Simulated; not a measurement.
Isoelectronic series with 53 electrons, each ion in its NIST ground configuration. Calculated with a radial shooting solver on a logarithmic mesh with Libxc functionals: scalar-relativistic Kohn-Sham, r2SCAN, spin-polarised, spherical densities, finite nucleus; open shells are filled with parallel spins first (spin-orbit coupling, left out, can overturn this in heavy ions); meta-GGA in the generalised Kohn-Sham scheme; Fermi nuclear charge, rms radius of each element as measured or else 0.836 A^(1/3) + 0.57 fm. Total energies (hartree) and mean radii <r> (bohr):

| ion | configuration | E (hartree) | 4d down | 4d up |
|---|---|---|---|---|
| I | [Kr] 4d10 5s2 5p5 | -7117.11998 | 0.9204 | 0.9221 |
| Ba3+ | [Kr] 4d10 5s2 5p5 | -8134.3709 | 0.7985 | 0.7997 |
| Pr6+ | [Kr] 4d10 4f1 5s2 5p4 | -9229.6892 | 0.7133 | 0.7148 |
| Sm9+ | [Kr] 4d10 4f4 5s2 5p1 | -10406.1458 | 0.6581 | 0.6580 |
| Tb12+ | [Kr] 4d10 4f5 5s2 | -11666.9189 | 0.6035 | 0.6018 |
| Er15+ | [Kr] 4d10 4f7 | -13012.0582 | 0.5601 | 0.5583 |
| Lu18+ | [Kr] 4d10 4f7 | -14444.5686 | 0.5168 | 0.5148 |
| W21+ | [Kr] 4d10 4f7 | -15965.5195 | 0.4795 | 0.4775 |
| Ir24+ | [Kr] 4d10 4f7 | -17577.2399 | 0.4472 | 0.4453 |
| Hg27+ | [Kr] 4d10 4f7 | -19282.4403 | 0.4190 | 0.4172 |
| Bi30+ | [Kr] 4d10 4f7 | -21084.1926 | 0.3940 | 0.3924 |
| Rn33+ | [Kr] 4d10 4f7 | -22985.6236 | 0.3719 | 0.3704 |
| Ac36+ | [Kr] 4d10 4f7 | -24991.2998 | 0.3521 | 0.3507 |
| U39+ | [Kr] 4d10 4f7 | -27104.3223 | 0.3342 | 0.3329 |

Run times: 14 timed runs behind this took 0.16 to 0.18 s of wall time each (median 0.16 s), on one thread (processor not recorded).
